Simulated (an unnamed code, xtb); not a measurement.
## Two structures of CH6ClInSn

Structure I: `[CH3][In]([Cl])[SnH3]`, a singlet. Structure II: a singlet given by its coordinates. Both are isolated molecules in the gas phase, relaxed with B3LYP-D3(BJ)/def2-SVP.

I (Å):

```xyz
10

C    -3.4038    1.6335   -0.4478
Cl   -2.4774   -1.6981   -1.9430
In   -1.7189    0.3402   -0.9211
Sn    1.0699    0.3652   -0.6841
H    -3.9346    1.8590   -1.3846
H    -3.0746    2.5650    0.0324
H    -4.0803    1.0819    0.2217
H     1.8010    0.2082   -2.2337
H     1.5957   -0.9483    0.2953
H     1.6445    1.8248    0.0301
```

II (Å):

```xyz
10

C    -2.2498   -0.9474   -0.6181
Cl   -0.3910    0.4731    2.3429
In   -2.5580   -0.7220    1.5079
Sn   -2.0433    2.5367    2.1176
H    -3.2164   -0.9291   -1.1415
H    -1.6329   -0.1037   -0.9553
H    -1.7369   -1.8955   -0.8329
H    -3.1140   -1.5903    2.8839
H    -3.3140    1.0894    1.8078
H    -1.7671    2.5487    0.3461
```

Close contacts (Å): C1–In3 2.16, Cl2–In3 2.61, Cl2–Sn4 2.65, In3–Sn4 3.35, C1–H5 1.10, C1–H6 1.10, C1–H7 1.10, In3–H8 1.72, In3–H9 1.99, Sn4–H9 1.95, Sn4–H10 1.79.

Estimate which is lower in electronic energy at CCSD(T)/def2-SVP + ΔMP2/def2-TZVPP, and by roughly how much.

The CCSD(T)/def2-SVP + ΔMP2/def2-TZVPP calculation puts structure I lower, by 4.0 kcal/mol.

Level by level:

| level | geometry | E(II) − E(I) (kcal/mol) | departure from the last row (kcal/mol) | job, with rough time for the two |
| --- | --- | --- | --- | --- |
| GFN2-xTB | GFN2-xTB | −13.7 | −17.7 | optimisation |
| HF/STO-3G | GFN2-xTB | +52.6 | +48.7 | single point, 2.6 s |
| r2SCAN-D4/def2-SVP | GFN2-xTB | +4.3 | +0.4 | single point, 4.4 s |
| B3LYP-D3(BJ)/def2-SVP | B3LYP-D3(BJ)/def2-SVP | +0.7 | −3.2 | optimisation, 5.5 min |
| HF/def2-SVP | B3LYP-D3(BJ)/def2-SVP | +10.0 | +6.0 | part of the CCSD(T) run |
| MP2/def2-SVP | B3LYP-D3(BJ)/def2-SVP | +8.0 | +4.0 | part of the CCSD(T) run |
| CCSD(T)/def2-SVP | B3LYP-D3(BJ)/def2-SVP | +6.3 | +2.3 | single point |
| CCSD(T)/def2-SVP + ΔMP2/def2-TZVPP | B3LYP-D3(BJ)/def2-SVP | +4.0 |  | single point, 53 s |

GFN2-xTB puts the two in the other order. The largest departure from CCSD(T)/def2-SVP + ΔMP2/def2-TZVPP is that of HF/STO-3G, 48.7 kcal/mol. The last row adds to CCSD(T) the change of the MP2 difference between the two basis sets, here −2.3 kcal/mol.

With harmonic frequencies from B3LYP-D3(BJ)/def2-SVP (ideal gas, rigid rotor, one conformer each, 298.15 K, 1 atm): on the last row, ΔE + ΔZPE = +3.7 kcal/mol. A mode under 50 cm⁻¹ makes harmonic enthalpies and free energies unreliable, so none is given.

The correlated steps freeze 14 core orbitals; the filled d shell of In and Sn is correlated, in a basis made for valence electrons. Atoms past krypton carry core potentials in the def2 sets, other sets are all-electron and non-relativistic, and no spin–orbit term is included. Programs: unnamed code, xtb 6.7.1; the last row on 2 threads of Intel(R) Xeon(R) Platinum 8488C (Sapphire Rapids) on a shared host.
